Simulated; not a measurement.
Input (RI-MP2/def2-TZVPP):
A basis named .json is the Basis Set Exchange file of that set.

Input:
```yaml
crystal:
  periodic: [false, false, false]
  atoms:
    - {symbol: Be, position_ang: [-0.87992344, -0.51025829, -0.68985964]}
    - {symbol: C, position_ang: [0.30537839, 0.17708570, 0.23941654]}
    - {symbol: H, position_ang: [0.85331289, -0.61161243, 0.76365012]}
    - {symbol: H, position_ang: [-0.15481764, 0.85375314, 0.96566621]}
    - {symbol: H, position_ang: [0.98892816, 0.73637827, -0.40637702]}
basis:
  gaussian:
    orbitals: def2-TZVPP
    fitting: {mean_field: def2-universal-jkfit, correlation: def2-TZVPP-RIFIT.json}
total_charge: 1
magnetization: {spin_polarized: false}
correlation: {method: mp2, electrons: outside_noble_gas}
```

Output:

```
Functional definition: HF
integrals: 0.02 GiB planned
180 factors; integrals over basis functions are off by at most 3.3e0 eV
215 factors; integrals over basis functions are off by at most 1.5e0 eV
mean field: 0.10 GiB planned
mean field evaluation 1: about -1462.5313 eV, gradient 4.8e1 eV
mean field evaluation 2: about -1466.3786 eV, gradient 2.3e1 eV
mean field evaluation 4: about -1467.6889 eV, gradient 3.6e-1 eV
mean field evaluation 8: about -1467.6901 eV, gradient 4.9e-7 eV
mean field -1467.69007162 eV, -53.9366152958 hartree, gradient 4.9e-7 eV, S^2 0.000000; 0 other end points of the search recorded, 0 dependent functions left out
2 core orbitals not correlated
reference -1467.69007162 eV, -53.9366152958 hartree; 4, 4 occupied and 86, 86 virtual orbitals, 215 factors
second order -5.52147284 eV of doubles, -0.00000000 eV of singles
Total energy: -1473.21154445 eV, -54.1395256799 hartree
```

It need not be the lowest isomer of its formula.
